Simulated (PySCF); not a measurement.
PySCF 2.14 output of a UHF calculation on a single atom or ion in x2c-TZVPPall with one added diffuse shell each of s, p, d, f type (12s8p7d4f, 99 functions), with scalar relativity by spin-free X2C-1e:

```
SCF conv_tol = 1e-09
number electrons alpha = 44  beta = 40
cycle= 1 E= -22190.9442101577  delta_E= -0.00381  |g|= 0.0167  |ddm|= 0.168
cycle= 2 E= -22190.9448472858  delta_E= -0.000637  |g|= 0.00798  |ddm|= 0.101
cycle= 3 E= -22190.9451996269  delta_E= -0.000352  |g|= 0.00367  |ddm|= 0.116
cycle= 4 E= -22190.9453392421  delta_E= -0.00014  |g|= 0.00178  |ddm|= 0.0994
cycle= 5 E= -22190.9453704156  delta_E= -3.12e-05  |g|= 0.000947  |ddm|= 0.0494
cycle= 6 E= -22190.945378332  delta_E= -7.92e-06  |g|= 0.000204  |ddm|= 0.035
cycle= 7 E= -22190.9453785626  delta_E= -2.31e-07  |g|= 3.16e-05  |ddm|= 0.0063
cycle= 8 E= -22190.945378564  delta_E= -1.35e-09  |g|= 8.32e-06  |ddm|= 0.000144
cycle= 9 E= -22190.9453785642  delta_E= -1.82e-10  |g|= 1.46e-06  |ddm|= 0.000119
converged SCF energy = -22190.9453785642  <S^2> = 6.0171519  2S+1 = 5.006856
```

The run itself started from symmetry-adapted Hartree-Fock orbitals and held the occupation by maximum overlap, so the iterations belong to that start.

Task: Which element, charge and spin multiplicity is this?

Result: Po (polonium, neutral), multiplicity 5; the state was [Xe] 4f14 5d10 6s1 6p4 7s1, high-spin 5P determinant (an excited configuration).

Spin-orbit coupling is strong in this species (close to jj coupling), so the high-spin LS determinant is a model state, not a physical level. The outer electron is Rydberg-like, and this basis confines it to a smaller radius and binds it less than a complete one would.
